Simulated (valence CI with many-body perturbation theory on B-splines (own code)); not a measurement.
## Ladder of approximations for Lr XXII

Computed by relativistic CI+MBPT: four valence electrons over a frozen Dirac-Fock core [Xe] 4f14 5d10, radial functions for each j: 8 s, 8 p, 9 d, 9 f, 6 g, 3 h, 2 i, with the one-electron correlation potential Σ1 (screened to all orders), the two-electron term Σ2, the three-electron term Σ3, Breit, model QED; selected single and double excitations, second order for the rest (own B-spline code, finite nucleus).

No measured levels were compared; by estimate terms of the open shell hold to a few per cent of their energy, and close levels can change places; configurations with another count of f electrons can be misplaced by thousands of cm⁻¹. Core correlation moves these levels by up to 16000 cm⁻¹, and in measured spectra 5 to 20 % of such shifts remained as error; rates that hang on mixing are uncertain with them.

Each rung adds one term. CI alone is the Dirac-Coulomb CI over the frozen core; QED comes last and gives the full result, which names the levels. Energies are above (5f5/2^2 6s^2) J=4 on the same rung, in cm⁻¹.

Levels are named by their leading jj configuration (3d3/2^4 stands for four electrons in 3d with j = 3/2), which in mixed levels can hold well under half, so a name can repeat and another be missing. Letters in brackets count levels of one name in rising energy.

```tsv
Level	CI alone	+ Σ1	+ Σ2	+ Σ3	+ Breit	Full
(5f5/2^2 6s^2) J=2	11612	11689	11337	11373	11474	11487
(5f5/2 5f7/2 6s^2) J=5	31305	32384	32910	32858	31931	32073
(5f5/2 5f7/2 6s^2) J=4	37586	38671	39600	39616	38753	38898
(5f5/2 5f7/2 6s^2) J=3	38290	39388	39769	39758	38959	39102
(5f5/2^2 6s^2) J=0	45426	45671	43948	44104	44276	44303
(5f5/2 5f7/2 6s^2) J=6	52329	53784	53526	53477	52188	52369
(5f5/2 5f7/2 6s^2) J=2	56922	58051	57247	57288	56540	56681
(5f5/2 5f7/2 6s^2) J=1	65875	67048	65482	65607	64986	65130
(5f7/2^2 6s^2) J=4	72148	74340	75729	75704	73948	74233
(5f7/2^2 6s^2) J=6	77848	79714	78797	78730	77084	77329
(5f7/2^2 6s^2) J=2	92622	94803	94645	94682	93088	93370
(5f5/2^3 6s) J=4	128045	130681	119175	119418	115757	111942
(5f5/2^3 6s) J=5	136914	139657	128977	129128	125330	121520
(5f7/2^2 6s^2) J=0	129948	132145	133754	133790	132523	132792
(5f5/2^3 6s) J=1	150518	153241	141467	141814	138328	134520
(5f5/2^3 6s) J=2 [a]	154010	156756	145515	145926	142402	138594
(5f5/2^2 5f7/2 6s) J=6 [a]	158302	162024	151710	151950	147305	143620
(5f5/2^3 6s) J=2 [b]	162966	165804	153388	153752	150190	146394
(5f5/2^2 5f7/2 6s) J=5 [a]	163818	167293	157050	157111	152732	149001
```

(1) How does the ionisation energy move along the ladder, and which term matters most?

## Answers

(1) CI alone 464.52, + Σ1 467.20, + Σ2 469.25, + Σ3 469.16, + Breit 469.19, + QED 469.29 eV. The largest step is Σ1, 2.68 eV. NIST lists 487 ± 25 eV (theoretical).

The run behind this took 7.6 min of wall time on one thread of Arm Neoverse V1. The host was shared with other jobs, which can slow a run.
